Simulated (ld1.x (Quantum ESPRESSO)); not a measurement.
## Pu (Z = 94) TM semilocal: all-electron and pseudo phase curves

```json
{
  "Element": "Pu (Z = 94)",
  "Generator": "ld1.x (Quantum ESPRESSO) 7.5",
  "Type": "norm-conserving Troullier–Martins (semilocal form)",
  "Functional": "LDA (PZ)",
  "Relativity": "scalar-relativistic",
  "Frozen core": "[Rn]",
  "Valence charge": "8",
  "Reference configuration": "5f6 6d0 7s1.5 7p0.5",
  "Partial waves": "7s (bound): rc 3.70 bohr; 7p (bound): rc 3.65 bohr; 6d (bound, empty): rc 3.15 bohr; 5f (bound): rc 1.30 bohr",
  "Local potential": "the f channel",
  "Core correction": "none"
}
```

The phase is arctan(r·u′/u) with u = r·R(r), unwrapped; energies in Ry, scanned from -2 to 5 Ry. A pole is an energy at which the radial function vanishes at the test radius. The pseudo phase is shifted by a multiple of π to meet the all-electron one at the reference energy, and phase errors are pseudo minus all-electron; the curves can meet again beyond the range given. Levels narrower than the energy grid can be missing from the lists of poles.

Question: For each channel, where are the poles, and over which energies does the pseudopotential scatter like the atom?

Answer:

```csv
channel,radius (bohr),reference energy (Ry),"poles, all-electron","poles, pseudo",unbroken range about the reference energy with phases within 0.05 rad,phase error 1 Ry above the reference energy (rad)
s,4.01,-0.34,"0.45, 4.41","0.41, 2.90",below 1.1,-0.018
p,4.01,-0.11,"-1.69, 1.44","0.85, 2.87",-1.5 to 0.1,-0.160
d,4.01,-0.15,"0.18, 3.08","0.17, 2.95",below 1.2,-0.009
f,4.01,-0.21,"-0.19, 2.04","-0.19, 2.04",the whole range,+0.002
```

Phases in the s channel:

```tsv
E (Ry)	all-electron	pseudo
-2.00	1.360	1.359
-1.76	1.339	1.337
-1.52	1.309	1.308
-1.28	1.266	1.264
-1.04	1.193	1.190
-0.80	1.045	1.041
-0.56	0.602	0.598
-0.32	-0.671	-0.671
-0.08	-1.277	-1.280
0.16	-1.464	-1.470
0.40	-1.556	-1.566
0.64	-1.617	-1.634
0.88	-1.668	-1.698
1.12	-1.720	-1.778
1.36	-1.784	-1.921
1.60	-1.881	-2.369
1.84	-2.069	-3.866
2.08	-2.592	-4.411
2.32	-3.720	-4.566
2.56	-4.256	-4.643
2.80	-4.445	-4.695
3.04	-4.537	-4.737
3.28	-4.592	-4.780
3.52	-4.630	-4.834
3.76	-4.658	-4.922
4.00	-4.681	-5.144
4.24	-4.700	-6.330
4.48	-4.718	-7.444
4.72	-4.734	-7.652
4.96	-4.751	-7.733
```

Run time: the calculation behind this took 3.9 s (wall time) on one thread (processor not recorded).
